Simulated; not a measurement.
Geometry optimisation, DFT PBEsol, scalar-relativistic, plane waves, PAW.

Input:

```yaml
accuracy: low
crystal:
  lattice:
    - [8.197183, 0.0, 0.0]
    - [0.0, 8.197183, 0.0]
    - [0.0, 0.0, 8.197183]
  atoms:
    - { symbol: Cl, position: [0.9389792, 0.2107277, 0.2684844] }
    - { symbol: H, position: [1.0331462, 0.3348112, 0.2576106] }
    - { symbol: Cl, position: [0.5399136, 0.1111573, 0.5420823] }
    - { symbol: H, position: [0.6343798, 0.0337045, 0.444822] }
    - { symbol: Cl, position: [0.612797, 0.5469148, 0.5560616] }
    - { symbol: H, position: [0.6693454, 0.5263386, 0.7001493] }
    - { symbol: Cl, position: [0.8956526, 0.6626763, 0.2850722] }
    - { symbol: H, position: [0.866094, 0.5912709, 0.1493891] }
    - { symbol: Cl, position: [0.6917341, 0.9375434, 0.8862232] }
    - { symbol: H, position: [0.670816, 0.8293411, 0.7756019] }
    - { symbol: Cl, position: [0.1359776, 0.4649584, 0.5629908] }
    - { symbol: H, position: [0.1079333, 0.3191009, 0.6111724] }
    - { symbol: Cl, position: [0.2192796, 0.7272129, 0.1050629] }
    - { symbol: H, position: [0.2399737, 0.8026743, -0.0300655] }
    - { symbol: Cl, position: [0.4161763, 0.1773169, 0.0735242] }
    - { symbol: H, position: [0.2857549, 0.1909222, -0.011255] }
    - { symbol: Cl, position: [0.7825928, 0.3887041, 0.9515584] }
    - { symbol: H, position: [0.7396285, 0.5295585, 1.0034858] }
    - { symbol: Cl, position: [0.0789195, 0.0321875, 0.6101485] }
    - { symbol: H, position: [0.077724, 0.0353688, 0.454037] }
    - { symbol: Cl, position: [0.539508, 0.8169823, 0.2142483] }
    - { symbol: H, position: [0.6470037, 0.8927588, 0.2984205] }
    - { symbol: Cl, position: [0.3538193, 0.4604817, 0.2139803] }
    - { symbol: H, position: [0.3212979, 0.5590363, 0.3306495] }
basis:
  ecutwfc: 420.0
kpoints:
  mp_grid: { grid: [1, 1, 1] }
hamiltonian:
  xc: pbesol
scf:
  occupations: { method: fermi_dirac, width: 0.02 }
  lower_state_search: "off"
relax:
  f_tol: 0.3
  max_steps: 15
  adjacent_minimum: "off"
```

Run as:

```bash
$ dft run input.yaml --threads 1 --pin off --max-ram 3072MiB --backend cpu --events-out ev --progress --plain --runs-dir out
```

Where does it end, and by what steps?

The run ended unconverged. Limits of this set-up: coarse k mesh, low accuracy level. After 14 steps the energy has fallen by 3.631 eV; Cl11 moved furthest, 1.70 Å.

```tsv
step	energy less start (eV)	largest force component (eV/Å)	accepted
0	0.0000	1.346	yes
1	-1.0065	0.673	yes
2	-1.6503	0.860	yes
3	-2.0677	0.893	yes
4	-2.4309	0.861	yes
5	-2.6701	1.021	yes
6	-2.8614	0.737	yes
7	-3.0463	0.756	yes
8	-3.1764	0.772	yes
9	-3.2877	0.399	yes
10	-3.3874	0.375	yes
11	-3.4543	0.334	yes
12	-3.5129	0.481	yes
13	-3.5773	0.488	yes
14	-3.6307	0.315	yes
```

```xyz
24
Lattice="8.1972 0.0000 0.0000 0.0000 8.1972 0.0000 0.0000 0.0000 8.1972" Properties=species:S:1:pos:R:3
Cl 8.254 1.671 1.888
H 9.348 2.412 1.932
Cl 4.886 1.550 4.269
H 4.589 0.455 3.590
Cl 4.745 5.221 5.219
H 5.186 4.453 6.203
Cl 7.343 5.644 2.404
H 7.053 5.113 1.236
Cl 6.337 7.489 7.338
H 5.648 6.812 6.446
Cl 1.100 2.972 6.094
H 0.860 1.765 5.539
Cl 1.743 6.144 -0.415
H 2.227 7.372 -0.382
Cl 3.184 1.094 -0.262
H 2.356 1.880 -0.965
Cl 5.963 3.630 8.047
H 4.814 3.691 8.722
Cl 0.720 -0.037 4.699
H 0.479 0.610 3.550
Cl 4.209 6.939 2.332
H 5.463 6.485 2.383
Cl 3.017 3.554 1.813
H 2.932 4.740 2.371
```

Time of the run: 80 s on 1 thread of Intel(R) Xeon(R) Processor @ 2.50GHz (Skylake/Cascade Lake) (shared host), peak memory 0.49 GiB.
